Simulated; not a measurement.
Values are calculated unless marked as measured or tabulated.
Spin polarisation of the 3d4 shell in Cr2+. Start: [Ar] 3d(up 2, down 2); electrons of 3d are moved from spin down to spin up, other shells keep equal spins. Level of theory: scalar-relativistic Kohn-Sham, PBEsol, spin-polarised, spherical densities, point nucleus (a radial shooting solver on a logarithmic mesh with Libxc functionals). Estimate the energy gained and the exchange splitting at a moment of 4 Bohr magnetons.

Answer. At moment 4 the spin-polarisation energy is -3.784 eV and the 3d exchange splitting 3.822 eV, that is 0.956 eV per Bohr magneton; E = -I m^2/4 would give I = 0.946 eV.

Timing: two timed runs behind this took 0.13 s of wall time each, on one thread (processor not recorded).
